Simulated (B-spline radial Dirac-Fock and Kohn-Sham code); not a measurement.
## Relativistic shifts of the levels of Lr³⁺

System: the Lr³⁺ ion in the configuration [Rn] 5f14.

Both columns are ΔSCF binding energies of the configuration average from a radial finite-basis atomic code: non-relativistic Hartree-Fock with a point nucleus, and Dirac-Fock with a finite nucleus and the Coulomb interaction alone, averaged over the two j levels with weights 2j+1.

```csv
shell,Hartree-Fock (eV),Dirac-Fock (eV),shift (eV),shift (%)
1s,127711.3,154093.8,+26382.51,+20.66
2s,22831.7,30288.5,+7456.80,+32.66
2p,22146.5,24751.4,+2604.84,+11.76
3s,6045.0,8002.7,+1957.73,+32.39
3p,5702.5,6463.3,+760.81,+13.34
3d,5069.1,5041.8,-27.26,-0.54
4s,1664.8,2226.6,+561.77,+33.74
4p,1499.1,1712.6,+213.57,+14.25
4d,1190.5,1182.2,-8.35,-0.70
4f,757.8,699.8,-57.97,-7.65
5s,403.3,554.3,+150.94,+37.42
5p,333.1,385.1,+51.96,+15.60
5d,207.3,201.5,-5.86,-2.83
5f,54.05,42.56,-11.49,-21.26
6s,78.87,107.2,+28.35,+35.95
6p,56.46,63.52,+7.06,+12.51
```

Relativity binds 1s, 2s, 2p, 3s, 3p, 4s, 4p, 5s, 5p, 6s, 6p more strongly, among those listed most of all 5s in relative terms, and 3d, 4d, 4f, 5d, 5f more weakly, because the contracted s and p shells screen the nucleus better.

Values without a named source are computed, but for edge energies of neutral atoms, which are taken from tables.
